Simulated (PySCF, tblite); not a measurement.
Methyl phenyl sulfone, C7H8O2S.
Geometry (GFN2-xTB, Å), atoms numbered from 1 in this order:
```xyz
18
C7H8O2S angstrom
C      2.4906    0.7411    0.7068
S      1.7199   -0.8612    0.3198
O      2.3370   -1.3759   -0.8722
O      1.7496   -1.6718    1.5066
C      0.0203   -0.4159   -0.0447
C     -0.3257   -0.0949   -1.3422
C     -1.6304    0.2799   -1.6187
C     -2.5652    0.3292   -0.5960
C     -2.2063   -0.0019    0.7016
C     -0.9025   -0.3773    0.9817
H      1.9782    1.1673    1.5592
H      3.5311    0.5549    0.9420
H      2.4042    1.3750   -0.1658
H      0.4249   -0.1616   -2.1141
H     -1.9194    0.5294   -2.6282
H     -3.5825    0.6192   -0.8135
H     -2.9420    0.0292    1.4907
H     -0.5906   -0.6585    1.9754
```

Method: PBE0/pcSseg-1 in PySCF (dipole) on a GFN2-xTB geometry, gas phase.

Masses are those of the commonest isotopes; rigid-rotor values at the optimised geometry. The values belong to one conformer with, in the numbering `[CH3:1][S:2](=[O:3])(=[O:4])[c:5]1[cH:6][cH:7][cH:8][cH:9][cH:10]1`, C1–S2–C5–C6 89°.

What are A, B and C (GHz)?

Ia = 198.66, Ib = 615.05, Ic = 692.89 u·Å²; 505379 MHz·u·Å²/I gives 2544, 821.7 and 729.4 MHz, that is A = 2.5440, B = 0.8217, C = 0.7294 GHz.

Classify the top.

An asymmetric top; Ray's κ = -0.898.

Is it planar, by Δ = Ic − Ia − Ib?

Not planar: Δ = Ic − Ia − Ib = -120.82 u·Å². For a rigid frame Δ = −2 Σ m c², so Σ m c² = 60.41 u·Å² lies off the ab plane: 11.98 from hydrogen and 48.43 from heavier atoms. The atom farthest from that plane is 2.11 Å away.

Which types of transition are allowed, and where do some lines up to J = 5 fall?

The dipole components are |μa| = 3.66 D, |μb| = 0.00 D, |μc| = 3.64 D; the mirror of this Cs structure is the ac plane, so μb vanishes by symmetry (the 0.01 D computed is a residue) and there are no b-type lines. Intensities carry the squares of the components, which stand as 1.00 : 0.98 (a : c). Some lines, for components of 0.1 D or more:

| type | branch | J(Ka,Kc) | MHz | lower level (cm⁻¹) |
| --- | --- | --- | --- | --- |
| a | Q | 4(1,3) ← 4(1,4) | 922 | 0.561 |
| a | Q | 5(1,4) ← 5(1,5) | 1382 | 0.811 |
| c | Q | 3(1,3) ← 3(0,3) | 1507 | 0.310 |
| a | R | 1(0,1) ← 0(0,0) | 1551 | 0.000 |
| c | Q | 2(1,2) ← 2(0,2) | 1634 | 0.155 |
| c | Q | 1(1,1) ← 1(0,1) | 1722 | 0.052 |
| c | R | 1(1,0) ← 0(0,0) | 3366 | 0.000 |
| a | R | 3(1,3) ← 2(1,2) | 4513 | 0.210 |
| c | Q | 5(2,4) ← 5(1,4) | 4629 | 0.857 |
| a | R | 3(1,2) ← 2(1,1) | 4789 | 0.219 |
| a | R | 4(1,4) ← 3(1,3) | 6013 | 0.360 |
| a | R | 4(2,3) ← 3(2,2) | 6201 | 0.546 |
| a | R | 4(1,3) ← 3(1,2) | 6381 | 0.379 |
| c | R | 4(2,2) ← 3(1,2) | 11286 | 0.379 |
| c | R | 4(2,3) ← 3(1,3) | 11786 | 0.360 |
| c | R | 5(2,3) ← 4(1,3) | 12722 | 0.591 |
| c | R | 5(2,4) ← 4(1,4) | 13520 | 0.561 |
| c | R | 4(4,1) ← 3(3,1) | 18584 | 0.841 |
| c | R | 5(5,0) ← 4(4,0) | 23672 | 1.461 |

Estimate the classical rotational partition function at 25 K, 100 K and 200 K.

Point group Cs, symmetry number σ = 1; q = (√π/σ)·√((kT/h)³/(ABC)), k/h = 20836.6 MHz/K: 17100 at 25 K, 137000 at 100 K, 386000 at 200 K.

Its GFN2-xTB frequencies are all real (lowest 29 cm⁻¹). These are rigid-rotor constants of the computed structure; measured ground-state constants (B0) also hold zero-point vibration. A rigid rotor knows nothing of internal rotation, which can split or shift real lines.

Cost: one of the runs behind this, the PBE0/pcSseg-1 NMR shielding run (18 atoms in its input), took 37 s of wall time on one thread (processor not recorded).
